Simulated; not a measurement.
Start from `COB(Br)C(C)C` and change one atom or group to get `COB(N)Br`.

PBE0-D4/def2-TZVP geometries, multiplicity 1. Each molecule was computed in one conformer, which needn't be the lowest.

Scalar relativity is left out up to krypton.

| property | `COB(Br)C(C)C` |
| --- | --- |
| HOMO energy (ωB97M-V/def2-TZVPP) / eV | -10.12 |
| HOMO energy (PBE0/def2-TZVPP) / eV | -7.87 |
| HOMO–LUMO gap (PBE0/def2-TZVPP) / eV | 7.82 |
| LUMO energy (PBE/def2-TZVPP) / eV | -1.01 |
| HOMO energy (B3LYP/def2-TZVPP) / eV | -7.60 |
| HOMO–LUMO gap (ωB97M-V/def2-TZVPP) / eV | 12.02 |

Problem. What does the change do to each property? (Estimate.)

Solution. Computed: 
| property | `COB(N)Br` | shift |
| --- | --- | --- |
| HOMO energy (ωB97M-V/def2-TZVPP) / eV | -10.07 | 0.05 |
| HOMO energy (PBE0/def2-TZVPP) / eV | -7.76 | 0.11 |
| HOMO–LUMO gap (PBE0/def2-TZVPP) / eV | 8.65 | 0.83 |
| LUMO energy (PBE/def2-TZVPP) / eV | 0.09 | 1.10 |
| HOMO energy (B3LYP/def2-TZVPP) / eV | -7.51 | 0.09 |
| HOMO–LUMO gap (ωB97M-V/def2-TZVPP) / eV | 12.26 | 0.24 |

With PBE0 the HOMO rises by 0.11 eV and the LUMO rises by 0.93 eV, so the gap widens by about 0.82 eV. PBE moves the HOMO by 0.23 eV and ωB97M-V by 0.05 eV.

B3LYP here is the variant with VWN-RPA as its local correlation; programs differ in this.

Spin–orbit coupling is left out; it splits and shifts lone-pair levels of the heavy atoms by tenths of an eV.

Positive LUMOs are unbound, so they and the gaps depend on the basis.

Wall times of runs on species here (10 to 17 atoms): PBE0-D4/def2-TZVPP single point (2 runs), 4.9 to 7.5 s each on 2 threads, plus one NVIDIA H100 GPU for one of the runs; PBE0-D4/def2-TZVP relaxation (2 runs), 39 s to 1.8 min each on one NVIDIA H100 GPU, with 2 threads. The processor was AMD EPYC 7R13 (where recorded). Some hosts and some GPUs were shared, and the program was a development build.
